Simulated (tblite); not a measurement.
Compound: C₆H₃BF₂S (charge +1 and doublet state).
SMILES with atom numbers: `[F:1][B:2]([F:3])[C+:4]=[C:5][c:6]1[cH:7][cH:8][cH:9][s:10]1` (hydrogens: H11 on C7; H12 on C8; H13 on C9)
Bond orders are those of one Lewis drawing.

Computed with GFN2-xTB (tblite), gas phase: L-BFGS steps from a force-field or distance-geometry start until the largest atomic force falls under 0.01 eV/Å.

Step 49: E = -757.6133 eV
```
atom  x, y, z in Å  |  force x, y, z in eV/Å
F1      4.4411   -0.9039    0.0754    0.016  -0.025   0.018
B2      3.7504    0.0064   -0.5412    0.022   0.021  -0.062
F3      4.3765    0.8823   -1.2699   -0.029  -0.009   0.033
C4      2.2128    0.0388   -0.4176   -0.058   0.039  -0.034
C5      0.9925    0.0718   -0.3214   -0.088   0.009   0.010
C6     -0.3701    0.0812   -0.1594   -0.009  -0.035   0.029
C7     -1.0775   -0.1903    1.0171    0.069   0.055   0.040
C8     -2.4437   -0.1353    0.8429    0.027  -0.035  -0.012
C9     -2.8073    0.1864   -0.4775    0.038   0.000  -0.038
S10    -1.5110    0.4267   -1.5075    0.082  -0.035   0.050
H11    -0.5898   -0.4062    1.9508    0.046  -0.040   0.016
H12    -3.1602   -0.3318    1.6214   -0.043   0.026  -0.003
H13    -3.8181    0.2743   -0.8308   -0.074   0.028  -0.048
```

Step 50: E = -757.6152 eV
```
atom  x, y, z in Å  |  force x, y, z in eV/Å
F1      4.4398   -0.8956    0.0723    0.033  -0.018   0.005
B2      3.7504    0.0145   -0.5466   -0.003   0.007  -0.039
F3      4.3762    0.8998   -1.2638   -0.034  -0.018   0.034
C4      2.2115    0.0327   -0.4284   -0.078   0.053  -0.022
C5      0.9918    0.0549   -0.3171   -0.016   0.003  -0.031
C6     -0.3703    0.0612   -0.1576    0.007  -0.021   0.035
C7     -1.0792   -0.1979    1.0202    0.048   0.032   0.034
C8     -2.4446   -0.1312    0.8439    0.017   0.005  -0.013
C9     -2.8036    0.1928   -0.4772    0.015  -0.034  -0.038
S10    -1.5060    0.4073   -1.5103    0.099  -0.023   0.072
H11    -0.5965   -0.4172    1.9560    0.054  -0.030   0.004
H12    -3.1618   -0.3125    1.6250   -0.059   0.018  -0.007
H13    -3.8121    0.2919   -0.8342   -0.083   0.026  -0.034
```

Step 51: E = -757.6165 eV
```
atom  x, y, z in Å  |  force x, y, z in eV/Å
F1      4.4392   -0.8892    0.0712    0.021   0.008  -0.022
B2      3.7501    0.0196   -0.5518   -0.022  -0.010  -0.006
F3      4.3758    0.9128   -1.2588   -0.036  -0.030   0.033
C4      2.2094    0.0290   -0.4389   -0.050   0.050  -0.012
C5      0.9907    0.0425   -0.3150    0.042  -0.004  -0.050
C6     -0.3704    0.0458   -0.1552    0.013  -0.002   0.042
C7     -1.0801   -0.2029    1.0238   -0.001   0.007   0.027
C8     -2.4453   -0.1279    0.8450    0.013   0.030  -0.009
C9     -2.8007    0.1977   -0.4775   -0.002  -0.059  -0.033
S10    -1.4997    0.3929   -1.5108    0.067  -0.012   0.071
H11    -0.6006   -0.4256    1.9606    0.054  -0.021  -0.003
H12    -3.1646   -0.2992    1.6274   -0.048   0.018  -0.026
H13    -3.8082    0.3050   -0.8378   -0.052   0.022  -0.013
```

Step 52: E = -757.6174 eV
```
atom  x, y, z in Å  |  force x, y, z in eV/Å
F1      4.4355   -0.8867    0.0719    0.011   0.014  -0.034
B2      3.7483    0.0209   -0.5559   -0.029  -0.023   0.025
F3      4.3759    0.9163   -1.2568   -0.019  -0.013   0.012
C4      2.2072    0.0302   -0.4468   -0.032   0.036  -0.003
C5      0.9895    0.0388   -0.3144    0.077  -0.007  -0.044
C6     -0.3704    0.0403   -0.1515    0.024   0.011   0.039
C7     -1.0803   -0.2039    1.0278   -0.025  -0.011   0.019
C8     -2.4453   -0.1269    0.8458   -0.003   0.037  -0.009
C9     -2.7980    0.1988   -0.4783   -0.027  -0.065  -0.014
S10    -1.4938    0.3873   -1.5084    0.033   0.000   0.036
H11    -0.6006   -0.4292    1.9639    0.044  -0.014  -0.001
H12    -3.1670   -0.2957    1.6269   -0.039   0.021  -0.033
H13    -3.8053    0.3103   -0.8418   -0.014   0.015   0.007
```

Question: Estimate the geometry and energy of step 53. (The exact step hangs on the optimiser's Hessian estimate; all steps are aligned on step 52, rigid shifts and turns removed.)

Answer: E = -757.6181 eV, largest force 0.060 eV/Å
```
atom  x, y, z in Å  |  force x, y, z in eV/Å
F1      4.4380   -0.8835    0.0700   -0.004   0.023  -0.042
B2      3.7477    0.0227   -0.5570   -0.018  -0.018   0.027
F3      4.3739    0.9230   -1.2534   -0.023  -0.020   0.013
C4      2.2063    0.0283   -0.4501    0.028   0.023  -0.004
C5      0.9892    0.0321   -0.3158    0.053  -0.007  -0.022
C6     -0.3699    0.0330   -0.1500    0.005   0.015   0.038
C7     -1.0809   -0.2062    1.0297   -0.046  -0.018   0.012
C8     -2.4461   -0.1241    0.8465   -0.005   0.026   0.005
C9     -2.7977    0.1990   -0.4792   -0.019  -0.048  -0.011
S10    -1.4897    0.3802   -1.5074   -0.020   0.004   0.017
H11    -0.5991   -0.4335    1.9645    0.024  -0.007   0.001
H12    -3.1707   -0.2880    1.6275   -0.008   0.026  -0.054
H13    -3.8054    0.3176   -0.8431    0.032   0.002   0.020
```

The energy changes by -0.0007 eV. The first-order estimate −F·Δx gives -0.0010 eV and the mean of the old and new forces, exact on a quadratic surface, -0.0006 eV. The step makes an angle of 75° with the force vector and moves no atom by more than 0.009 Å.

What follows is the cost of the whole relaxation. On one thread, Arm Neoverse V2 (aarch64) (shared host), this took 0.8 s wall.
